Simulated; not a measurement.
Values are calculated unless marked as measured or tabulated.
Spin polarisation of the 5d3 shell in the tungsten ion W3+. Start: [Xe] 4f14 5d(up 1.5, down 1.5); electrons of 5d are moved from spin down to spin up, other shells keep equal spins. Level of theory: scalar-relativistic Kohn-Sham, PBE, spin-polarised, spherical densities, point nucleus (a radial shooting solver on a logarithmic mesh with Libxc functionals). Estimate the energy gained and the exchange splitting at a moment of 3 Bohr magnetons.

Answer. At moment 3 the spin-polarisation energy is -1.818 eV and the 5d exchange splitting 2.468 eV, that is 0.823 eV per Bohr magneton; E = -I m^2/4 would give I = 0.808 eV.

Of two timed runs behind this, the shorter needed 0.3 s of wall time and the longer 0.31 s, on one thread (processor not recorded).
